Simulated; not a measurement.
`C[CH](C)[Zn][Cl]` + `C[S][Zn][OH]` → `C[S][Zn][Cl]` + `C[CH](C)[Zn][OH]`  (redistribution)

Program: an electronic-structure code. Geometries: PBE0-D4/def2-TZVP. ΔE: electronic, gas phase. CCSD(T)/CBS is the MP2 limit (def2-TZVPP, def2-QZVPP) plus CCSD(T) − MP2 in def2-TZVPP, frozen cores. DFT in def2-TZVPP. B3LYP here is the variant with VWN-RPA as its local correlation; programs differ in this. Scalar relativity is left out up to krypton. Each species was taken in one conformer, which may not be the lowest.

`C[CH](C)[Zn][Cl]`:

Cartesian coordinates in Å:
```
C -0.994 0.598 -0.796
C 0.028 -0.371 -0.210
C 1.371 0.315 0.023
Zn -0.636 -1.248 1.404
Cl -1.354 -2.197 3.151
H -1.944 0.112 -1.033
H -1.209 1.425 -0.114
H -0.613 1.042 -1.724
H 0.179 -1.187 -0.926
H 2.138 -0.376 0.381
H 1.293 1.126 0.753
H 1.740 0.760 -0.909
```

`C[S][Zn][OH]`:

```xyz
8

C    -0.629    1.505    0.257
S    -1.469   -0.110    0.130
Zn    0.156   -1.438   -0.328
O     1.468   -2.528   -0.819
H    -1.407    2.234    0.483
H     0.102    1.519    1.063
H    -0.153    1.787   -0.681
H     1.931   -2.969   -0.105
```

`C[S][Zn][Cl]`:

```xyz
7

C     1.097   -0.438   -0.218
S     0.499    1.007    0.723
Zn   -1.631    0.862    0.468
Cl   -3.713    0.735    0.228
H     0.728   -1.373    0.200
H     2.183   -0.423   -0.128
H     0.836   -0.370   -1.273
```

`C[CH](C)[Zn][OH]`:

Cartesian coordinates in Å:
```
C 1.191 -0.371 0.958
C 0.042 0.370 0.279
C 0.525 1.106 -0.968
Zn -1.469 -0.800 -0.092
O -2.779 -1.945 -0.481
H 0.887 -0.851 1.891
H 1.613 -1.147 0.312
H 2.009 0.321 1.197
H -0.344 1.115 0.985
H -0.265 1.700 -1.435
H 0.906 0.415 -1.726
H 1.346 1.790 -0.719
H -3.663 -1.703 -0.201
```

(1) Is it downhill or uphill in electronic energy at CCSD(T)/CBS, and by how much? (An estimate is asked.)

(2) What do these levels give: PBE-D4, B3LYP-D4, ωB97X-V, B2PLYP, r2SCAN, PBE0, HF/def2-TZVPP, MP2/def2-TZVPP, SCS-MP2/def2-TZVPP, CCSD(T)/def2-TZVPP, HF/CBS(def2), CCSD/CBS(def2)? (Estimate.)

Largest T1 diagnostic among the species: 0.015.

Results:

(1) The calculation gave: Uphill: ΔE = +3.3 kJ/mol.

(2) The calculation gave: PBE-D4 4.3, B3LYP-D4 4.1, ωB97X-V 4.0, B2PLYP 4.2, r2SCAN 4.2, PBE0 4.2, HF/def2-TZVPP 4.6, MP2/def2-TZVPP 4.2, SCS-MP2/def2-TZVPP 4.3, CCSD(T)/def2-TZVPP 4.3, HF/CBS(def2) 4.4, CCSD/CBS(def2) 3.4 kJ/mol.

Wall times of runs on species here (7 to 13 atoms): PBE-D4/def2-TZVPP single point (4 runs), 1.4 to 4.5 s each; PBE0-D4/def2-TZVPP single point (4 runs), 1.9 to 6 s each; B3LYP-D4/def2-TZVPP single point (4 runs), 2.7 to 9.5 s each; wB97X-V/def2-TZVPP single point (4 runs), 4.2 to 14 s each; PBE0-D4/def2-TZVP relaxation (4 runs), 20 to 75 s each; PBE0-D4/def2-TZVP vibrational analysis (3 runs), 54 s to 5.4 min each. They ran on 4 threads of various Arm Neoverse and Intel Xeon processors. The hosts were shared with other jobs. The program was a development build.
